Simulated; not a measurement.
Species: the europium ion Eu4+. Configuration: [Xe] 4f5.

Calculated with a radial shooting solver on a logarithmic mesh with Libxc functionals: Dirac Kohn-Sham, PBE, spin-unpolarised, spherical densities, finite nucleus; open shells fill j = l - 1/2 first; Fermi nuclear charge, rms radius 5.1115 fm.

Energy parts (eV):
| part | energy |
|---|---|
| total | -295199.17 |
| kinetic | 320961.93 |
| electron-nucleus | -721354.54 |
| Hartree | 111761.66 |
| exchange-correlation | -6568.23 |

Orbitals (lengths in bohr, moments of r in powers of bohr; r(90%) holds 90 % of the orbital's charge):
orbital  occ.  eigenvalue (eV)  r(90%)
1s1/2       2        -48364.67  0.0403
2s1/2       2        -7982.582   0.147
2p1/2       2        -7575.992   0.130
2p3/2       4        -6928.086   0.139
3s1/2       2        -1799.309   0.366
3p1/2       2        -1623.637   0.359
3p3/2       4        -1491.602   0.377
3d3/2       4        -1187.430   0.349
3d5/2       6        -1158.717   0.355
4s1/2       2        -399.6570   0.810
4p1/2       2        -331.6503   0.839
4p3/2       4        -302.2205   0.880
4d3/2       4        -190.0642   0.963
4d5/2       6        -184.7293   0.977
5s1/2       2         -88.9461    1.88
5p1/2       2         -69.2340    2.09
5p3/2       4         -64.5876    2.19
4f5/2       5         -52.9624    1.37
4f7/2       0         -52.2261    1.38

The highest occupied level is 4f5/2 at -52.962 eV. The electron density at the nucleus is 5.792e+05 e/bohr^3. The density falls to 0.001 e/bohr^3 at r = 3.13 bohr. Summed over all electrons, <r^2> = 32.45 bohr^2, which gives a Langevin (diamagnetic) susceptibility term of -25.7 x 10^-6 cm^3/mol.

The calculation behind this took 0.32 s of wall time on one thread of Intel Xeon Platinum 8259CL. The host was shared, so the time is rough.
